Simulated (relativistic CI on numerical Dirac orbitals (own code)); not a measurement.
Computed by Dirac-Coulomb-Breit CI, separate exchange-only KLI orbitals for each configuration, a model potential for QED, unscaled Slater integrals (own radial code, finite nucleus).

The strongest absorption lines from the ground level of an ion, among the configurations computed and to levels below about 700 eV (vacuum wavelength in Å, gf): 20.153 (0.046), 20.308 (0.052), 20.650 (0.71), 20.753 (0.46), 20.852 (0.15), 21.033 (0.092), 60.566 (1.9), 147.86 (0.39).

Which ion is it?
A. Es XXXVII
B. Es XXXIX
C. Cm XXXVI
D. Db XLV

B. Es XXXIX has 61 electrons and the ground level 4d10 4f14 5s 2S_1/2; the strongest line goes to 4d10 4f14 5p 2P°_3/2. The pattern of lines fixes the number of electrons, and along that sequence the line energies rise steadily with the charge (about as its square where n changes within one kind of shell, about linearly where n is kept but much faster in heavy ions where fine structure, which grows about as Z⁴, sets the gap, and irregularly where shells cross), which fixes Z. Configurations outside the model, such as inner-shell arrays, can give stronger lines. At this charge energies of transitions that change n are usually good to better than 1 %, and those within a shell (Δn = 0) to a few per cent.

LS names give the leading component of a level, which can be under half, so a name can repeat, a term be missing and a line seem to break the LS rules.

The calculation behind this took 1.3 s of wall time on one thread (processor not recorded).
